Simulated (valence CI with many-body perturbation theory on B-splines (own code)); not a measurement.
## Cm83+: calculated level list

Computed by valence CI with perturbative core correlation (CI+MBPT): three valence electrons over a frozen Dirac-Fock core [Ne], a basis of 11 s, 11 p, 10 d, 8 f, 5 g, 2 h functions for each j, with the one-electron correlation potential Σ1 (screened to all orders), the two-electron term Σ2, the three-electron term Σ3, Breit, model QED; selected single and double excitations, second order for the rest, scaled by the run's own slope (own B-spline code, finite nucleus).

The last digits are not significant, and no measured levels were compared; by estimate large intervals hold to a few tenths of a per cent, small ones and those within an open d or f shell to about a per cent.

Levels 136 to 157 of 157, with energies above the lowest level, (3s^2 3p1/2) J=1/2. "Leading %" is the weight of the configuration and term that name the level; weights of strongly mixed levels are sums over their largest components and can fall short, so below about 35 % the name and the second component can differ from the true leading terms, or belong to a minority configuration. In the jj column 3d3/2^4 stands for four electrons in 3d with j = 3/2. Lifetimes count E1, E2, E3, M1 and M2 decay at the calculated energies, and are blank where another channel may lead or the interval is too uncertain; long ones can be off by a factor of two.

| No. | Configuration | Term | J | E (Ry) | Leading % | Lifetime | Second component | Leading jj |
| --- | --- | --- | --- | --- | --- | --- | --- | --- |
| 136 | 3d³ | ²D | 5/2 | 417.32 | 53 | 26.2 fs | 25 % 3d³ ²F | 3d3/2^2 3d5/2 (99 %) |
| 137 | 3s²4s | ²S | 1/2 | 432.22 | 99 | 3.93 fs |  | 3s^2 4s (99 %) |
| 138 | 3d³ | ⁴F | 7/2 | 433.02 | 73 | 49.6 fs | 25 % 3d³ ²G | 3d3/2 3d5/2^2 (100 %) |
| 139 | 3d³ | ⁴F | 9/2 | 433.46 | 47 | 52.0 fs | 39 % 3d³ ²H | 3d3/2 3d5/2^2 (100 %) |
| 140 | 3d³ | ²H | 11/2 | 434.30 | 100 | 56.6 fs |  | 3d3/2 3d5/2^2 (100 %) |
| 141 | 3d³ | ⁴P | 3/2 | 434.31 | 40 | 48.7 fs | 36 % 3d³ ²D | 3d3/2 3d5/2^2 (100 %) |
| 142 | 3d³ | ⁴P | 5/2 | 434.61 | 46 | 46.4 fs | 34 % 3d³ ²D | 3d3/2 3d5/2^2 (99 %) |
| 143 | 3d³ | ²P | 1/2 | 434.64 | 55 | 47.4 fs | 45 % 3d³ ⁴P | 3d3/2 3d5/2^2 (100 %) |
| 144 | 3d³ | ²F | 7/2 | 435.55 | 73 | 51.9 fs | 24 % 3d³ ²G | 3d3/2 3d5/2^2 (100 %) |
| 145 | 3d³ | ²F | 5/2 | 435.77 | 49 | 50.7 fs | 36 % 3d³ ²D | 3d3/2 3d5/2^2 (100 %) |
| 146 | 3d³ | ²D | 3/2 | 438.23 | 86 | 50.0 fs | 11 % 3d³ ²P | 3d3/2 3d5/2^2 (99 %) |
| 147 | 3s²4p | ²P° | 1/2 | 440.70 | 99 | 13.8 fs |  | 3s^2 4p1/2 (99 %) |
| 148 | 3s3p4s | ⁴P° | 1/2 | 448.55 | 84 | 4.55 fs | 15 % 3s3p4s ²P° | 3s 3p1/2 4s (99 %) |
| 149 | 3s3p4s | ⁴P° | 3/2 | 450.03 | 58 | 4.18 fs | 42 % 3s3p4s ²P° | 3s 3p1/2 4s (100 %) |
| 150 | 3s3p4s | ²P° | 1/2 | 451.34 | 95 | 4.81 fs | 5 % 3s3p4s ⁴P° | 3s 3p1/2 4s (100 %) |
| 151 | 3d³ | ²G | 9/2 | 453.39 | 46 | 332 fs | 44 % 3d³ ⁴F | 3d5/2^3 (100 %) |
| 152 | 3d³ | ²P | 3/2 | 455.13 | 46 | 286 fs | 35 % 3d³ ²D | 3d5/2^3 (100 %) |
| 153 | 3d³ | ²D | 5/2 | 456.24 | 56 | 273 fs | 20 % 3d³ ²F | 3d5/2^3 (99 %) |
| 154 | 3s3p4p | ⁴D | 1/2 | 456.38 | 71 | 7.04 fs | 20 % 3s3p4p ²P | 3s 3p1/2 4p1/2 (100 %) |
| 155 | 3s3p4p | ⁴D | 3/2 | 457.88 | 39 | 4.29 fs | 35 % 3s3p4p ²D | 3s 3p1/2 4p1/2 (100 %) |
| 156 | 3s3p4p | ⁴P | 1/2 | 459.65 | 44 | 6.52 fs | 31 % 3s3p4p ²S | 3s 3p1/2 4p1/2 (100 %) |
| 157 | 3p²4s | ⁴P | 1/2 | 470.82 | 45 | 5.05 fs | 32 % 3p²4s ²S | 3p1/2^2 4s (99 %) |

Run time: the run behind this took 1.7 min of wall time on one thread of Arm Neoverse N1. The host was shared, so the time is rough.
